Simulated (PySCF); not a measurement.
A mixed set of molecules. Computed with PySCF, TDDFT PBE0/def2-SVPD, vertical, gas phase, core orbitals frozen in the response. Geometries: GFN2-xTB; one conformer of each isolated species. Triplets are in the Tamm–Dancoff approximation. Ions are computed without counter-ions or solvent.

**Question.** Rank by computed HOMO–LUMO gap, lowest first.
A. `[SiH3][SiH2][SiH2][SiH3]`
B. `CC1=CC=C(C(=O)Cl)S1`
C. `C(#N)c1cccc(O)c1F`
D. `C#Cc1cc[n+]([O-])cc1F`
E. `FCc1c[c+]1F`
F. `O=C(Cl)/C=C/[SiH3]`
G. `O=C=NC1=CC=CC=C1F`
H. `CN(C)C(=O)C#CCF`

**Answer.** D (4.59 eV), B (5.13 eV), C (5.66 eV), F (5.99 eV), G (6.14 eV), H (6.44 eV), E (7.58 eV), A (7.74 eV).

| SMILES | gap (eV) | α (au) | first f ≥ 0.01 (nm) | LUMO (eV) | T1 (eV) | HOMO (eV) | S1 mainly |
| --- | --- | --- | --- | --- | --- | --- | --- |
| C#Cc1cc[n+]([O-])cc1F | 4.59 | 102.3 | 289 | -2.13 | 2.36 | -6.72 | H-1→L (98%) |
| Cc1ccc(C(=O)Cl)s1 | 5.13 | 109.3 | 272 | -2.35 | 2.98 | -7.47 | H-2→L (94%) |
| N#Cc1cccc(O)c1F | 5.66 | 89.6 | 259 | -1.83 | 3.63 | -7.49 | H→L (82%) |
| O=C(Cl)/C=C/[SiH3] | 5.99 | 85.5 | 219 | -2.67 | 3.47 | -8.66 | H→L (96%) |
| O=C=Nc1ccccc1F | 6.14 | 91.7 | 240 | -1.00 | 3.84 | -7.14 | H→L+1 (42%) |
| CN(C)C(=O)C#CCF | 6.44 | 88.1 | 217 | -0.88 | 4.23 | -7.32 | H-1→L (98%) |
| FCc1c[c+]1F | 7.58 | 39.9 | 190 | -7.84 | 5.65 | -15.42 | H→L (98%) |
| [SiH3][SiH2][SiH2][SiH3] | 7.74 | 121.1 | 188 | -0.49 | 5.81 | -8.23 | H→L (79%) |

H and L stand for HOMO and LUMO.

Timing: 8 timed runs behind this (TDDFT PBE0/def2-SVPD; inputs of 9 to 17 atoms) took 25 to 94 s of wall time each (median 45 s), on one thread of Arm Neoverse V2 or Intel Xeon Platinum 8488C (where recorded). Some hosts were shared with other jobs.
